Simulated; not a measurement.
The rhenium ion Re3+, 72 electrons, occupied as [Xe] 4f14 5d3.75 6d0.25 (fractional occupations, a model configuration).

Calculated with a radial shooting solver on a logarithmic mesh with Libxc functionals: scalar-relativistic Kohn-Sham, r2SCAN, spin-polarised, spherical densities, finite nucleus; open shells are filled with parallel spins first (spin-orbit coupling, left out, can overturn this in heavy ions); meta-GGA in the generalised Kohn-Sham scheme; Fermi nuclear charge, rms radius 5.3698 fm.

Energy parts (hartree):
total: -16689.2628
kinetic: 18437.2864
electron-nucleus: -41225.0039
Hartree: 6428.5911
exchange-correlation: -330.1363

Orbitals (lengths in bohr, moments of r in powers of bohr; <r^-3> diverges for s and p1/2; r(90%) holds 90 % of the orbital's charge):
| orbital | occ. | eigenvalue (hartree) | r(90%) | <r^-3> | <r> | <r^4> |
|---|---|---|---|---|---|---|
| 1s down | 1 | -2637.234 | 0.0329 | - | 0.01804 | 5.465e-07 |
| 1s up | 1 | -2637.234 | 0.0329 | - | 0.01804 | 5.465e-07 |
| 2s up | 1 | -459.1948 | 0.118 | - | 0.07621 | 0.00008173 |
| 2s down | 1 | -459.1820 | 0.118 | - | 0.07620 | 0.00008173 |
| 2p up | 3 | -400.8190 | 0.111 | 20810 | 0.06835 | 0.00006463 |
| 2p down | 3 | -400.8092 | 0.111 | 20810 | 0.06835 | 0.00006463 |
| 3s up | 1 | -107.5786 | 0.289 | - | 0.1972 | 0.002983 |
| 3s down | 1 | -107.5780 | 0.289 | - | 0.1972 | 0.002983 |
| 3p up | 3 | -90.28496 | 0.296 | 4678 | 0.1977 | 0.003228 |
| 3p down | 3 | -90.28333 | 0.296 | 4678 | 0.1977 | 0.003227 |
| 3d up | 5 | -70.63857 | 0.278 | 595.0 | 0.1793 | 0.002499 |
| 3d down | 5 | -70.63172 | 0.278 | 595.0 | 0.1793 | 0.002499 |
| 4s up | 1 | -23.59089 | 0.632 | - | 0.4406 | 0.06948 |
| 4s down | 1 | -23.58168 | 0.632 | - | 0.4407 | 0.06953 |
| 4p up | 3 | -17.89291 | 0.680 | 1089 | 0.4683 | 0.09255 |
| 4p down | 3 | -17.88507 | 0.680 | 1088 | 0.4684 | 0.09254 |
| 4d up | 5 | -10.70583 | 0.748 | 119.4 | 0.5000 | 0.1350 |
| 4d down | 5 | -10.69625 | 0.748 | 119.4 | 0.4999 | 0.1345 |
| 5s up | 1 | -4.39795 | 1.49 | - | 1.040 | 2.152 |
| 5s down | 1 | -4.31540 | 1.48 | - | 1.030 | 2.063 |
| 5p up | 3 | -2.97178 | 1.74 | 162.1 | 1.200 | 3.977 |
| 5p down | 3 | -2.85826 | 1.72 | 169.2 | 1.184 | 3.759 |
| 4f up | 7 | -2.74537 | 0.956 | 20.89 | 0.5812 | 0.4033 |
| 4f down | 7 | -2.72611 | 0.945 | 21.05 | 0.5764 | 0.3774 |
| 5d up | 3.75 | -1.32247 | 2.47 | 10.35 | 1.643 | 15.91 |
| 5d down | 0 | -1.16097 | 2.48 | 10.99 | 1.630 | 16.16 |
| 6d up | 0.25 | -0.48977 | 6.28 | 1.526 | 4.414 | 665.9 |

The highest occupied level is 6d up at -13.327 eV. The configuration is held as typed, so some empty levels lie below it. The spin density at the nucleus is -24.61 e/bohr^3 (1s 0.04, 2s -2.92, 3s 0.87, 4s 4.42, 5s -27.02). Summed over all electrons, <r^2> = 40.55 bohr^2, which gives a Langevin (diamagnetic) susceptibility term of -32.1 x 10^-6 cm^3/mol. The electron density at the nucleus is 1.648e+06 e/bohr^3 (large components only). Spin moment in Bohr magnetons: 4.

Run time: the calculation behind this took 0.19 s of wall time on one thread (processor not recorded).
